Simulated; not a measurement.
Numerical settings for neutral radium, [Rn] 7s2. Method: scalar-relativistic Kohn-Sham, PBEsol, spin-polarised, spherical densities, finite nucleus; Fermi nuclear charge, rms radius 5.7211 fm; computed with a radial shooting solver on a logarithmic mesh with Libxc functionals. The defaults (mesh step 0.008 in ln r, mesh end at 40 bohr or more with all orbitals vanishing there, Anderson mixing 0.5 over 9 steps, residual threshold near 1e-9 with the energy settled to 1e-9 hartree or 1e-11 of itself, here a cap of 55 iterations) give E = -24956.658 hartree and 7s at -3.305 eV in 15 iterations. Run on one thread of a shared host, so times are rough (Arm Neoverse N1): 0.43 s of CPU time, 0.43 s wall, 15 iterations on 2440 mesh points. One setting is changed at a time: mesh step in ln r 0.012; mesh step in ln r 0.08; mesh step in ln r 0.003; mesh end (bohr) 400; mesh end (bohr) 3; residual threshold 0.001; residual threshold 0.1; mixing 1.5; linear mixing, mixing 0.5; linear mixing, mixing 0.2; mixing history 20; iteration cap 3. Which runs fail to converge, and which converge to a wrong energy?

Answer. Not converged within the cap: mesh step in ln r 0.08; linear mixing, mixing 0.2; iteration cap 3. Settled on a wrong energy, with an occupied level pushed above zero by the early mesh end: mesh end (bohr) 3 (+6.17 hartree). Apart from these: no run marked as converged misses the energy by more than 1 mhartree.
